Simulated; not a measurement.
Reactions of `[NH2][AlH][SiH2]S`.

Calculated with an electronic-structure code (gas phase, PBE0-D4/def2-TZVP geometries, no zero-point term in ΔE). CCSD(T)/CBS adds triple-zeta CCSD(T) − MP2 to the extrapolated MP2 energy (def2 sets, frozen cores). This one scheme is used for every species. def2 core potentials past Kr. For Ga, Te outer-core shells are correlated without core-valence functions, which leaves a few kJ/mol of doubt a bond. Scalar relativity is left out up to krypton. One conformer a species, not always the lowest.

```
                                                                             reaction  CCSD(T)/CBS(def2) (kJ/mol)
                     `[NH2][AlH][SiH2]S` + `[GaH3]` → `S[SiH2][GaH2]` + `[NH2][AlH2]`                         -14
                            `[NH2][AlH][SiH2]S` + CH₃OH → `CO[SiH2]S` + `[NH2][AlH2]`                         -90
                           `[NH2][AlH][SiH2]S` + CH₃OH → `C[O][AlH][NH2]` + `[SiH3]S`                           ?
      `[NH2][AlH][SiH2]S` + `C[SiH](N)[TeH]` → `[NH2][AlH][SiH2][TeH]` + `C[SiH](N)S`                           ?
`[NH2][AlH][SiH2]S` + `FC[SiH]([SiH3])Cl` → `[NH2][AlH][SiH]([SiH3])Cl` + `FC[SiH2]S`                          -5
                `[NH2][AlH][SiH2]S` + dimethylamine → `C[N](C)[AlH][NH2]` + `[SiH3]S`                           ?
                   `[NH2][AlH][SiH2]S` + `C=CCCO` → `OCC[SiH2]S` + `C=[CH][AlH][NH2]`                         -31
`[NH2][AlH][SiH2]S` + `C[O][Ga]([F])[SH]` → `C[O][AlH][SiH2]S` + `[NH2][Ga]([F])[SH]`                         -31
                          `[NH2][AlH][SiH2]S` + `C=N` → `C=[N][AlH][NH2]` + `[SiH3]S`                         -60
            `[NH2][AlH][SiH2]S` + `BN(C)[SiH3]` → `BN(C)[SiH2]S` + `[NH2][AlH][SiH3]`                          -5
```

(1) Fill in the missing values. (Best estimate.)

Largest T1 diagnostic: 0.014, for `C[O][Ga]([F])[SH]`.

## Answers

(1) The program gave: `[NH2][AlH][SiH2]S` + CH₃OH → `C[O][AlH][NH2]` + `[SiH3]S`: -126.1 kJ/mol; `[NH2][AlH][SiH2]S` + `C[SiH](N)[TeH]` → `[NH2][AlH][SiH2][TeH]` + `C[SiH](N)S`: -17.1 kJ/mol; `[NH2][AlH][SiH2]S` + dimethylamine → `C[N](C)[AlH][NH2]` + `[SiH3]S`: -78.1 kJ/mol.

Wall times of runs on species here (4 to 14 atoms): PBE0-D4/def2-TZVP relaxation (27 runs), 2.3 s to 2.6 min each on 2 to 4 threads, plus one NVIDIA H100 GPU for 2 of the runs; PBE0-D4/def2-TZVP vibrational analysis (17 runs), 11 s to 3.9 min each on 2 to 4 threads, plus one NVIDIA H100 GPU for 2 of the runs. They ran on various AMD EPYC, Arm Neoverse and Intel Xeon processors (where recorded). Some hosts and some GPUs were shared with other jobs. The program was a development build.
